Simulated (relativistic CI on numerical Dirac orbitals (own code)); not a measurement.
## Forbidden lines of Rg⁷²⁺

Calculated at this level of theory: Dirac-Coulomb-Breit CI, separate exchange-only KLI orbitals for each configuration, a model potential for QED, unscaled Slater integrals (own radial code, finite nucleus).

Configurations in the expansion (outside the closed core [Ar] 3d10): 4s²4p⁶4d³, 4s²4p⁶4d²4f, 4s²4p⁵4d⁴, 4s4p⁶4d⁴, 4s4p⁶4d³4f, 4s²4p⁶4d4f5s, 4s²4p⁶4d²5s, 4s²4p⁶4d²5p, 4s²4p⁶4d²5d, 4s²4p⁵4d³5s, 4s²4p⁶4d4f², 4s²4p⁶4f³, 4s4p⁶4d4f³, 4s²4p⁶4f²5s, 4s²4p⁶4f²5p, 4s²4p⁶4d5s², 4s²4p⁶4f5s², 4s4p⁶4d4f5s², 4s²4p⁶5s²5p. Double excitations out of closed p, d and f shells are left out; levels of such configurations are missing from the list, as are those of other unlisted configurations, and high levels can miss mixing partners. These lack a partner that the ground configuration has and come out too high: 4s²4p⁶4d²5d, 4s²4p⁵4d³5s.

| λ vac (nm) | Lower | Upper | Type | A (s⁻¹) | log gf |
| --- | --- | --- | --- | --- | --- |
| 7.1909 | 4s²4p⁶4d³ ⁴F7/2 [8] | 4s²4p⁶4d³ ²D5/2 [28] | M1 | 9.34e+06 | -4.36 |
| 7.4832 | 4s²4p⁶4d³ ⁴P3/2 [10] | 4s²4p⁶4d³ ²D5/2 [28] | M1 | 1.91e+07 | -4.02 |
| 7.5897 | 4s²4p⁶4d³ ⁴P5/2 [12] | 4s²4p⁶4d³ ²D5/2 [28] | M1 | 1.61e+07 | -4.08 |
| 7.6676 | 4s²4p⁶4d³ ²G7/2 [6] | 4s²4p⁶4d³ ²F5/2 [16] | M1 | 8.61e+06 | -4.34 |
| 7.6692 | 4s²4p⁶4d³ ²H9/2 [4] | 4s²4p⁶4d³ ²F7/2 [15] | M1 | 4.90e+06 | -4.46 |
| 7.6916 | 4s²4p⁶4d³ ²G7/2 [6] | 4s²4p⁶4d³ ²F7/2 [15] | M1 | 6.57e+06 | -4.33 |
| 7.7800 | 4s²4p⁶4d³ ⁴F5/2 [2] | 4s²4p⁶4d³ ⁴P3/2 [10] | M1 | 1.48e+07 | -4.27 |
| 7.8003 | 4s²4p⁶4d³ ⁴P3/2 [10] | 4s²4p⁶4d³ ²P3/2 [26] | M1 | 2.24e+07 | -4.09 |
| 7.8256 | 4s²4p⁶4d³ ²D5/2 [7] | 4s²4p⁶4d³ ²D3/2 [17] | M1 | 1.83e+07 | -4.17 |
| 7.8460 | 4s²4p⁶4d³ ⁴P3/2 [3] | 4s²4p⁶4d³ ⁴P5/2 [12] | M1 | 2.11e+07 | -3.93 |
| 7.8689 | 4s²4p⁶4d²4f ⁴I°13/2 [108] | 4s²4p⁶4d²4f ⁴I°15/2 [196] | M1 | 2.15e+07 | -3.50 |
| 7.9080 | 4s²4p⁶4d³ ⁴F7/2 [8] | 4s²4p⁶4d³ ²G9/2 [19] | M1 | 3.36e+07 | -3.50 |
| 7.9140 | 4s²4p⁶4d³ ²P1/2 [11] | 4s²4p⁶4d³ ²P3/2 [26] | M1 | 1.54e+07 | -4.24 |
| 7.9162 | 4s²4p⁶4d³ ⁴P5/2 [12] | 4s²4p⁶4d³ ²P3/2 [26] | M1 | 1.99e+07 | -4.13 |
| 7.9438 | 4s²4p⁶4d³ ²H9/2 [4] | 4s²4p⁶4d³ ²H11/2 [14] | M1 | 1.22e+07 | -3.86 |
| 7.9632 | 4s²4p⁶4d³ ⁴P3/2 [3] | 4s²4p⁶4d³ ⁴P3/2 [10] | M1 | 3.55e+07 | -3.87 |
| 7.9778 | 4s²4p⁶4d³ ²F5/2 [16] | 4s²4p⁶4d³ ²D5/2 [28] | M1 | 1.05e+07 | -4.22 |
| 7.9796 | 4s²4p⁵4d⁴ ⁴I°13/2 [54] | 4s²4p⁵4d⁴ ⁴I°15/2 [143] | M1 | 1.29e+07 | -3.71 |
| 8.0528 | 4s²4p⁶4d³ ⁴P1/2 [5] | 4s²4p⁶4d³ ²P1/2 [11] | M1 | 3.76e+07 | -4.14 |
| 8.1217 | 4s²4p⁶4d³ ⁴F9/2 [9] | 4s²4p⁶4d³ ²G9/2 [19] | M1 | 2.43e+07 | -3.62 |
| 8.1233 | 4s²4p⁶4d³ ⁴F5/2 [2] | 4s²4p⁶4d³ ⁴F7/2 [8] | M1 | 4.45e+07 | -3.45 |
| 8.1399 | 4s²4p⁵4d⁴ ²K°15/2 [57] | 4s²4p⁵4d⁴ ⁴I°15/2 [143] | M1 | 1.35e+07 | -3.67 |
| 8.2492 | 4s²4p⁶4d³ ²D3/2 [1] | 4s²4p⁶4d³ ⁴P3/2 [3] | M1 | 2.62e+07 | -3.97 |
| 8.3051 | 4s²4p⁶4d³ ²H9/2 [4] | 4s²4p⁶4d³ ⁴F9/2 [9] | M1 | 2.11e+07 | -3.66 |
| 8.3314 | 4s²4p⁶4d³ ²G7/2 [6] | 4s²4p⁶4d³ ⁴F9/2 [9] | M1 | 1.19e+07 | -3.91 |
| 8.4554 | 4s²4p⁶4d³ ²D3/2 [1] | 4s²4p⁶4d³ ⁴F5/2 [2] | M1 | 3.40e+07 | -3.66 |
| 8.5689 | 4s²4p⁶4d³ ²G7/2 [6] | 4s²4p⁶4d³ ⁴F7/2 [8] | M1 | 1.08e+07 | -4.02 |
| 8.5923 | 4s²4p⁶4d³ ²D5/2 [7] | 4s²4p⁶4d³ ²F5/2 [16] | M1 | 1.13e+07 | -4.13 |
| 8.9156 | 4s²4p⁶4d²4f ⁴I°11/2 [43] | 4s²4p⁶4d²4f ⁴I°13/2 [108] | M1 | 2.43e+07 | -3.39 |
| 9.0931 | 4s²4p⁶4d³ ²D5/2 [7] | 4s²4p⁶4d³ ⁴P5/2 [12] | M1 | 9.16e+06 | -4.17 |

Terms are leading LS components. Brackets give the number of a level in order of energy, since labels repeat. The list gives strong lines, with weight on those to low levels, among the lowest 200 of 2172 levels, so that lines to higher ones, which can be the strongest, are missing. Levels whose partners in the same complex of configurations lie outside the list can be far off, and so can their lines. Rates are taken at the computed energies, electric ones in the length gauge.

At this charge energies of transitions that change n are usually good to better than 1 %, and those within a shell (Δn = 0) to a few per cent.

LS names give the leading component of a level, which can be under half, so a name can repeat, a term be missing and a line seem to break the LS rules.

Cost: the calculation behind this took 1.2 s of wall time on one thread of Intel Xeon 6975P-C (Granite Rapids). The host was shared, so the time is rough.
